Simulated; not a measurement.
Am I, configuration [Rn] 5f7 7s2. Method: scalar-relativistic Kohn-Sham, BLYP, spin-unpolarised, spherical densities, finite nucleus; Fermi nuclear charge, rms radius 5.9048 fm; computed with a radial shooting solver on a logarithmic mesh with Libxc functionals.

Normalised radial functions P(r) = r R(r), r in bohr:

```
   r/bohr * 6s (the largest magnitude, 1.02, reaches the edge; | marks zero)
 0.001004                             | *
 0.001187                             | *
 0.001393                             | *
 0.001635                             |  *
 0.001918                             |  *
 0.002251                             |  *
 0.002642                             |  *
   0.0031                             |  *
 0.003638                             |   *
  0.00427                             |   *
 0.005051                             |   *
 0.005927                             |   *
 0.006956                             |  *
 0.008162                             |  *
 0.009579                             | *
  0.01124                             | *
  0.01319                             |*
  0.01548                             *
  0.01817                           * |
  0.02149                          *  |
  0.02522                         *   |
  0.02959                        *    |
  0.03473                        *    |
  0.04075                        *    |
  0.04782                         *   |
  0.05612                            *|
  0.06586                             | *
  0.07729                             |    *
  0.09143                             |      *
   0.1073                             |      *
   0.1259                             |     *
   0.1478                             |*
   0.1734                         *   |
   0.2035                    *        |
   0.2388                  *          |
   0.2802                     *       |
   0.3288                           * |
    0.389                             |      *
   0.4565                             |             *
   0.5357                             |              *
   0.6286                             |         *
   0.7377                            *|
   0.8657                *            |
    1.016       *                     |
    1.192  *                          |
    1.399   *                         |
    1.655       *                     |
    1.942              *              |
    2.279                    *        |
    2.675                        *    |
    3.139                           * |
    3.683                            *|
    4.322                             *
    5.072                             *
    5.952                             *
    7.041                             *
    8.263                             *
    9.697                             *
    11.38                             *
    13.35                             *
```

6s: eigenvalue -50.489 eV, 5 radial nodes at r = 0.0145, 0.0601, 0.155, 0.339, 0.732 bohr, <r> = 1.39 bohr, 90 % of the charge inside 1.97 bohr.

Run time: the run behind this took 0.21 s on one thread (processor not recorded).
